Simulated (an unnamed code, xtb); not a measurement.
## CH5BFLiSi: which of two structures lies lower

Structure I is a singlet given by its coordinates and structure II is a singlet given by its coordinates. Both are isolated molecules in the gas phase, relaxed with PBE0-D3(BJ)/def2-SVP.

I (Å):

```xyz
10

C     0.1197    0.4271   -0.9850
B     0.7173    1.1870    0.1234
F     1.3688    0.4122    1.1392
Li    0.0755   -0.8140    0.7413
Si    0.6723   -1.1787   -1.6666
H    -0.5074    1.0085   -1.6724
H     0.7562   -2.1480   -0.4685
H     2.0334   -1.2939   -2.2810
H    -0.3096   -1.8189   -2.5943
H     0.6228    2.3552    0.4179
```

Close contacts (Å): C1–B2 1.47, C1–Li4 2.13, C1–Si5 1.83, B2–F3 1.43, B2–Li4 2.19, F3–Li4 1.83, Li4–Si5 2.51, C1–H6 1.10, B2–H10 1.21, Li4–H7 1.93, Si5–H7 1.54, Si5–H8 1.50, Si5–H9 1.49.

II (Å):

```xyz
10

C    -1.6921   -1.4629   -0.2765
B    -0.2796   -1.6884    0.0415
F     0.3580    0.8061   -1.2305
Li   -1.1090    0.5726   -0.2273
Si    1.0570   -0.7876   -1.1568
H    -2.5130   -1.8567    0.3369
H    -2.0521   -1.0690   -1.2472
H     0.0918   -2.2549    1.0498
H     1.1600   -1.1421   -2.6076
H     2.4481   -0.5057   -0.6828
```

Close contacts (Å): C1–B2 1.47, C1–Li4 2.12, B2–Si5 2.01, F3–Li4 1.79, F3–Si5 1.74, Li4–Si5 2.72, C1–H6 1.10, C1–H7 1.11, B2–H8 1.21, Li4–H7 2.15, Si5–H9 1.50, Si5–H10 1.50.

Energies in hartree; the thermal terms are from PBE0-D3(BJ)/def2-SVP harmonic frequencies (ideal gas, rigid rotor, one conformer each, 298.15 K, 1 atm) and include the zero-point energy:

```
                              I           II
E, CCSD(T)/def2-SVP  −461.718090  −461.713242
    E, MP2/def2-SVP  −461.659408  −461.652949
  E, MP2/def2-TZVPP  −462.135480  −462.129967
  zero-point energy     0.058473     0.059578
       H(298 K) − E     0.065801     0.067250
       G(298 K) − E     0.029129     0.029866
```

**Question.** Correct the CCSD(T) difference for the basis set by the MP2 change, then work out ΔE, ΔE₀, ΔH and ΔG for I → II in kcal/mol (1 Eh = 627.51 kcal/mol) and the equilibrium ratio [II]/[I].

**Answer.** 1. Differences II − I: CCSD(T) +0.004848, MP2 in the small set +0.006459, MP2 in the large set +0.005513 Eh.
2. ΔE = +0.004848 + (+0.005513 − (+0.006459)) = +0.003902 Eh = +2.45 kcal/mol.
3. ΔE₀ = ΔE + ΔZPE = +0.003902 + (+0.001105) Eh = +3.14 kcal/mol.
4. ΔH = ΔE + (+0.001449) Eh = +3.36 kcal/mol.
5. ΔG = ΔE + (+0.000737) Eh = +2.91 kcal/mol, so ΔS = (ΔH − ΔG)/T = +6.3 J/(mol K).
6. kT = 0.9442 mEh, so K = [II]/[I] = exp(−ΔG/kT) = exp(−4.91) ≈ 0.0073.

Structure I is favoured at this temperature. An error of 1 kcal/mol in ΔG would change K by a factor of 5.4. Mirror images and further conformers aren't counted.

Other levels gave ΔE = +4.5 (PBE0-D3(BJ)/def2-SVP); +6.7 (HF/def2-SVP); +4.1 (MP2/def2-SVP); +3.0 (CCSD(T)/def2-SVP) kcal/mol. The correlated steps freeze 8 core orbitals; the last core shell of Li is correlated, in a basis made for valence electrons. Programs: unnamed code.

Hardware: 14 runs behind this (inputs of 10 atoms), on 2 threads of Intel Xeon at 2.5 GHz (Skylake/Cascade Lake). The unnamed code was a development build.
